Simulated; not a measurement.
`C[SiH2][O][ZnH]` + `BS` → `B[S][ZnH]` + `C[SiH2]O` at 600 K and 1 bar (ligand exchange at a Zn–O bond).

Program: an electronic-structure code. Geometries: PBE0-D4/def2-TZVP. ΔE: electronic, gas phase. CCSD(T)/CBS is the MP2 limit (def2-TZVPP, def2-QZVPP) plus CCSD(T) − MP2 in def2-TZVPP, frozen cores. This one scheme is used for every species. Scalar relativity is left out up to krypton. Each species was taken in one conformer, which may not be the lowest.

| species | CCSD(T)/CBS energy (Eh) | H − E (kJ/mol) | S (J/(mol·K)) |
| --- | --- | --- | --- |
| `C[SiH2][O][ZnH]` | -2184.36423 | 229.9 | 452.0 |
| `BS` | -424.38198 | 108.7 | 286.1 |
| `B[S][ZnH]` | -2202.78318 | 117.5 | 366.2 |
| `C[SiH2]O` | -405.96945 | 226.1 | 370.1 |

H − E and S are ideal-gas, rigid-rotor, harmonic terms from PBE0-D4/def2-TZVP, for one conformer and one mirror image of each species. 1 Eh = 2625.50 kJ/mol, R = 8.31446 J/(mol·K).

Question: By hand: ΔE, ΔH, ΔS and ΔG.

Answer: ΔE = (-2202.78318) + (-405.96945) − (-2184.36423) − (-424.38198) = -0.00642 Eh = -16.9 kJ/mol. Δ(H − E) = 117.5 + 226.1 − 229.9 − 108.7 = 5.0, so ΔH = -11.9 kJ/mol. ΔS = 366.2 + 370.1 − 452.0 − 286.1 = -1.8 J/(mol·K). ΔG = -11.9 − 600 × (-1.8)/1000 = -10.8 kJ/mol.

Question: By hand: the equilibrium constant, and the temperature at which ΔG would vanish if ΔH and ΔS stayed fixed.

Answer: log₁₀ K = −ΔG/(RT ln 10) = 0.9. ΔG = 0 at ΔH/ΔS = 6611 K, far beyond where these terms or the molecules hold.

The number of gas molecules stays the same, so ΔS is small and ΔH decides. A doubt of 5 kJ/mol in ΔE shifts log₁₀ K by 0.4 here. Other conformers and mirror images would add mixing entropy, several J/(mol·K) or more a flexible species. Modes under 60 cm⁻¹, often nearly free rotors, make the harmonic entropy too high. These are equilibria of isolated gas molecules and say nothing of rates. Largest T1 diagnostic: 0.017 (customary marks: 0.02 for closed shells, 0.045 for open ones).

Wall-clock times of runs on species here (5 to 10 atoms): PBE0-D4/def2-TZVPP single point (4 runs), 0.55 to 4.6 s each on 2 threads; CCSD(T)/def2-QZVPP single point (2 runs), 12 s each on 2 threads, plus one NVIDIA H100 GPU for one of the runs; CCSD(T)/def2-TZVPP single point (2 runs), 1.5 to 56 s each on 2 threads; PBE0-D4/def2-TZVP vibrational analysis (4 runs), 8 s to 2.3 min each on 2 threads, plus one NVIDIA H100 GPU for one of the runs. The processor was AMD EPYC 7R13 (where recorded). Some hosts and some GPUs were shared, so the times are rough. The program was a development build.
